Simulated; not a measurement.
Spin gap between two states, R1 and P1; the higher of the two is an excited state, each structure at its B3LYP-D3(BJ)/def2-TZVP stationary point, reached from a drawn start (curvature not checked).
R1: O atom, charge 0, multiplicity 3.
P1: O atom, charge 0, multiplicity 1.

P less R. No zero-point or thermal terms; singlets are restricted closed shells; open shells are unrestricted; no spin–orbit coupling. For the O atom, a closed-shell determinant of real orbitals is no pure term but a mixture of ¹D and ¹S, so these gaps are not the spectroscopic ³P–¹D splitting, and single-reference CCSD(T) is strained for the singlet too.

Frozen-core correlation throughout.

Run with an electronic-structure code. No computed number here is a measurement.

Total energies in hartree:

```csv
structure,PBE/def2-TZVPP,PBE0/def2-TZVPP,CCSD(T)/cc-pVQZ
R1,-75.009672,-75.018600,-74.993566
P1,-74.903198,-74.908488,-74.913242
```

Work out the spin gap at each level in kcal/mol (1 hartree = 627.50947 kcal/mol), and say how far PBE/def2-TZVPP lies from CCSD(T)/cc-pVQZ.


- PBE/def2-TZVPP: (-74.903198) − (-75.009672) = 0.106474 hartree = 66.81 kcal/mol
- PBE0/def2-TZVPP: (-74.908488) − (-75.018600) = 0.110112 hartree = 69.10 kcal/mol
- CCSD(T)/cc-pVQZ: (-74.913242) − (-74.993566) = 0.080324 hartree = 50.40 kcal/mol
PBE/def2-TZVPP less CCSD(T)/cc-pVQZ: 16.41 kcal/mol. CCSD(T)/cc-pVQZ is the level counted from, the highest shown, and no exact or measured value.
